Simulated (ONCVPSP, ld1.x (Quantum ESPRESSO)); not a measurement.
Hardness and transferability of assorted potentials

Generated with ld1.x 7.5 (TM, RRKJ, ultrasoft, PAW), atompaw 4.2 or ONCVPSP 4.0.1. The cutoff is in Ry: for ld1.x and atompaw files where the sum of valence levels is converged to 10 mRy in a Bessel basis, for ONCV files where the hardest occupied wave has 1 mHa per electron of residual kinetic energy. The error is the largest all-electron minus pseudo excitation energy over each file’s own test configurations (ionisations up to +4, promotions, holes and added fractions of an electron), all of which were solved. The labels leave out finer settings (local radius, basis sizes, second energies), which also bear on the numbers. Spin-polarised tests are not counted. The rows are a selection from randomly drawn settings: files with unsolved tests, undetermined cutoffs or missed reference levels are left out.

A true bound ghost makes a file unfit for plane-wave use even where its test errors are small: the radial tests pick states by their node count and pass the ghost by.

```csv
element,potential,cutoff (Ry),largest error (meV),bound ghosts
B,"ultrasoft, LDA (PZ), non-relativistic, rc 1.25/3.00/2.55 (spd), local smoothed, core correction no, reference 2s2 2p1",18,+97,none
Co,"TM semilocal, PBE, non-relativistic, rc 2.25/2.90/0.85 (spd), local p, core correction yes, reference 3d7 4s1.75 4p0.25",260,-203,none
Ni,"ONCV, PBEsol, scalar-relativistic, rc 1.25/1.10/1.20 (spd), local smoothed, core correction yes, reference 3s2 3p6 3d8.5 4s1.5, qcut 8.9/13.6/15.7, projectors 3/1/2",163,+21,s
In,"TM semilocal, LDA (PZ), scalar-relativistic, rc 1.70/2.20/1.80 (spd), local p, core correction no, reference 4d10 5s2 5p1",70,-88,none
Pt,"TM semilocal, PBE, scalar-relativistic, rc 2.20/3.05/1.35 (spd), local p, core correction no, reference 5d8 6s2 6p0",45,+81,none
```

Q: Fill in the row for Pb: ultrasoft, PBE, fully relativistic, rc 1.85/2.35/1.55 (spd), local smoothed, core correction no, reference 5d10 6s2 6p1.5.

A: cutoff 50 Ry, largest error +51 meV, bound ghosts: s, p1/2, p3/2.

Q: Fill in the row for Am: ONCV, PBE, fully relativistic, rc 2.65/2.65/2.40/1.45 (spdf), local smoothed, core correction no, reference 5f6 6s2 6p6 6d1 7s2, qcut 3.9/5.1/3.8/14, projectors 2/1/2/2.

A: cutoff 120 Ry, largest error +260 meV, bound ghosts: s, p3/2.

Q: Fill in the row for In: TM semilocal, LDA (PZ), scalar-relativistic, rc 2.05/2.70/2.65 (spd), local d, core correction yes, reference 5s2 5p0.

A: cutoff 18 Ry, largest error -110 meV, bound ghosts: none.

Time and hardware: 8 timed runs behind this took 2 to 7.5 s of wall time each (median 3 s), on one thread (processor not recorded).
